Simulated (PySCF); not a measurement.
## `[O+]#[C-]->[Co-](<-[C-]#[O+])(<-[C-]#[O+])<-[N]#[O+]`, C3CoNO4

Geometry (Å), atoms numbered from 1 in this order:
```xyz
9

Co    0.0064    0.0031    0.1485
N    -0.0334    0.0168    1.7511
O    -0.1153    0.0508    2.9095
C     1.6283   -0.0298   -0.6573
O     2.6709   -0.0806   -1.1140
C    -0.8064    1.4662   -0.5491
O    -1.3238    2.4245   -0.8836
C    -0.7773   -1.4458   -0.6059
O    -1.2494   -2.4052   -0.9993
```

Computed with PySCF, GIAO BP86/def2-SVP (def2-TZVP on Co) magnetisability, rotational g tensor and spin-rotation constants, non-relativistic, gas phase. Geometry: GFN2-xTB.

**Question.** How diamagnetic is it, and how anisotropic?

**Answer.** Isotropic -942 × 10⁻³⁰ J/T², or -56.8 × 10⁻⁶ cm³/mol; principal values -1060, -901, -867 × 10⁻³⁰ J/T², anisotropy 178 × 10⁻³⁰ J/T² (root of half the summed squared differences of the principal values). The susceptibility is in cgs units.

**Question.** Split it along the inertial axes a, b, c into diamagnetic and paramagnetic parts about the centre of mass, with the quadrupole moment.

**Answer.** 
```tsv
axis	χ (10⁻⁶ cm³/mol)	diamagnetic (10⁻⁶ cm³/mol)	paramagnetic (10⁻⁶ cm³/mol)	summed x² of all electrons (Å²)	quadrupole Θ (D Å)
a	-60.1	-1025.9	965.8	140.3	-0.17
b	-56.4	-1082.1	1025.7	127.1	-0.05
c	-53.8	-1134.4	1080.6	114.7	+0.22
```
Anisotropies 2χaa − χbb − χcc = -10.1 and 2χbb − χaa − χcc = +1.1 × 10⁻⁶ cm³/mol. Θ is traceless in Buckingham's convention.

**Question.** And the rotational g tensor?

**Answer.** 
| axis | rotational constant (GHz) | g | nuclear part | electronic part |
| --- | --- | --- | --- | --- |
| a | 1.1598 | -0.0225 | 0.5037 | -0.5262 |
| b | 1.0934 | -0.0232 | 0.5037 | -0.5269 |
| c | 1.0382 | -0.0234 | 0.5037 | -0.5271 |

Asymmetric top; isotopes 12C, 59Co, 14N, 16O; no vibrational averaging.

Cost: the PySCF run behind this (9 atoms in its input) took 88 s of wall time on one thread of Intel Xeon Platinum 8259CL, with a peak memory of 1.1 GiB. The host was shared with other jobs.
